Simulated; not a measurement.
Cost and error against full CI for [BH3]+ (multiplicity 2, 29 basis functions): one start relaxed (with any descent from a saddle) and its vibrations computed at each level with the program in cc-pVDZ; correlated levels with the program's default frozen cores. Costs are ratios of processor time on one shared machine, given to one figure, and levels within a factor of 2 count as equal; they include the program's searches for a lower electronic state, finite-difference vibrations and, for the cheapest levels, a share of start-up time; FCI started from a pre-relaxed geometry, so its cost is a lower bound. The cheapest run took about 10 core-seconds; the ratios of the correlated levels grow steeply with the size of the molecule.

End geometry at FCI (unrestricted):

```xyz
4

B     -0.1169    -0.1491     0.0000
H      1.0499     0.3944     0.0000
H     -0.2173     1.1341     0.0000
H     -0.7157    -1.1750     0.0000
```
Charge +1, spin multiplicity 2.

| level | relative cost | geometry steps | mean absolute wavenumber error, modes matched by rank (cm⁻¹) |
|---|---|---|---|
| MP2 | 1 | 18 | 41 |
| PBE | 1 | 14 | 56 |
| CCSD(T) | 4 | 14 | 2 |
| FCI | 30 | 9 | zero by definition |

FCI costs about 30 times the cheapest level here. Below it, the mean wavenumber error runs from 2 cm⁻¹ (CCSD(T)) to 56 cm⁻¹ (PBE).

Full CI is exact within this basis and frozen core, and small bases are far from the limit.

FCI: Full CI is exact only within this basis and frozen core, and gives the lowest state of the symmetry of its starting determinant.
